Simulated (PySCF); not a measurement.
All of these have the formula C6H3F3. Computed, not measured: TDDFT CAM-B3LYP/def2-SVPD, vertical, gas phase, core orbitals frozen in the response in PySCF 2.14.0, density-fitted response routines. Geometries: GFN2-xTB; one conformer of each isolated species. Triplets are in the Tamm–Dancoff approximation.

A. `C=C=CC#CC(F)(F)F`
B. `Fc1cccc(F)c1F`
C. `C#C/C=C/C(F)=C(F)F`

Lowest singlet levels (six at most, fewer where fewer were computed) with oscillator strengths:

1. 225 nm (f 0.000); 198 nm (f 0.000); 187 nm (f 0.006); 183 nm (f 0.000); 173 nm (f 0.577); 172 nm (f 0.605); T1 4.13 eV
2. 253 nm (f 0.788); 240 nm (f 0.000); 204 nm (f 0.001); 199 nm (f 0.001); 196 nm (f 0.067); 181 nm (f 0.001); T1 2.63 eV
3. 226 nm (f 0.000); 221 nm (f 0.001); 218 nm (f 0.341); 213 nm (f 0.000); 196 nm (f 0.000); 173 nm (f 0.000); T1 3.66 eV

Problem. Match each spectrum to its molecule.

Solution. 1 = B, 2 = C, 3 = A.
- A: S1 at 5.48 eV, HOMO→LUMO+1 (77%), HOMO-1→LUMO (10%); Löwdin shares by element: HOMO carbon 83% or more (atoms not listed hold the other 17%); LUMO carbon 73% or more (atoms not listed hold the other 27%); HOMO -9.02 and LUMO -0.46 eV; point group Cs, 4 of its 6 listed states under f = 0.0005.
- B: S1 at 5.51 eV, HOMO-1→LUMO+1 (48%), HOMO→LUMO (47%); Löwdin shares by element: HOMO (one of a set within 0.03 eV) carbon 55% or more, fluorine 11% or more (atoms not listed hold the other 34%); LUMO (one of a set within 0.03 eV) carbon 69% or more (atoms not listed hold the other 31%); HOMO -9.05 and LUMO 0.31 eV; point group C2v, 3 of its 6 listed states under f = 0.0005.
- C: S1 at 4.90 eV, HOMO→LUMO (94%); Löwdin shares by element: HOMO carbon 60% or more (atoms not listed hold the other 40%); LUMO carbon 67% or more (atoms not listed hold the other 33%); HOMO -8.05 and LUMO -0.92 eV; point group Cs, 1 of its 6 listed states under f = 0.0005.
A and B have S1 within 0.04 eV of each other; their strongest listed levels stand at 5.69 eV (f 0.341) and 7.20 eV (f 0.605).

Cost: 3 timed runs behind this (TDDFT CAM-B3LYP/def2-SVPD; inputs of 12 atoms) took 41 to 45 s of wall time each, on one thread (processor not recorded).
